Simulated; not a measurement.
A geometry optimisation of COSZn with B3LYP/6-31G*

The starting geometry of this gas-phase triplet was optimised with GFN2-xTB as a singlet.

```xyz
4

C    -1.0589   -2.0327   -1.4415
O    -0.9591   -1.1669   -2.2321
S    -1.8157   -2.8856   -0.3560
Zn    1.0327   -2.9561   -1.6228
```

Question: Predict what becomes of its bonds when it is optimised with B3LYP/6-31G*.

Answer: A new bond forms, giving a structure given below by its coordinates. Distances that change by over a tenth: C1–S3 (1.57 → 1.77 Å). Contacts that close: S3–Zn4 (3.12 → 2.32 Å).

The energy falls by 1.27 eV over 10 steps:

```tsv
step	E − E(last) (eV)
1	1.268
2	0.654
3	0.296
4	0.109
5	0.044
6	0.010
7	0.001
8	0.000
9	0.000
10	0.000
```

Final geometry (Å):

```xyz
4

C    -0.8758   -1.8191   -1.7108
O    -1.3716   -0.8993   -2.2708
S    -1.3645   -2.9852   -0.4790
Zn    0.8107   -3.3378   -1.1918
```

Frequencies at the end are all real (lowest 93 cm⁻¹). Open shells are spin-unrestricted. The triplet needn't be the ground state. Run with an electronic-structure code, 2.5 min on 1 thread of Intel(R) Xeon(R) Processor @ 2.50GHz (Skylake/Cascade Lake) (shared host).
